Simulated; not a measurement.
The lanthanum ion La2+, 55 electrons, occupied as [Xe] 5d1. Method: Dirac Kohn-Sham, exchange-only PBE, spin-unpolarised, spherical densities, finite nucleus; open shells are shared between the two j in proportion to 2j + 1; Fermi nuclear charge, rms radius 4.855 fm; computed with a radial shooting solver on a logarithmic mesh with Libxc functionals.

Radial electron density D(r) = 4 pi r^2 rho(r):

r (bohr),D(r) (e/bohr)
0.001368,4.435
0.00184,7.201
0.002454,11.34
0.003299,17.63
0.004436,26.54
0.005916,37.86
0.007954,51.50
0.01069,64.87
0.01426,73.99
0.01918,75.81
0.02578,70.61
0.03439,66.62
0.04623,74.19
0.06216,91.33
0.0829,97.02
0.1115,81.35
0.1499,71.60
0.1999,82.50
0.2687,73.75
0.3613,39.23
0.4819,30.24
0.6479,34.08
0.871,20.65
1.162,9.985
1.562,7.391
2.1,4.205
2.801,1.356
3.766,0.2746
5.063,0.04225
6.753,0.003784
9.079,0.0001006

D(r) has 4 maxima, at r = 0.0176, 0.0771, 0.218, 0.608 bohr, and minima at 0.0341, 0.144, 0.448 bohr, inside which lie 2.02, 11.18, 28.99 electrons.

The calculation behind this took 0.21 s of wall time on one thread of Arm Neoverse N1. The host was shared, so the time is rough.
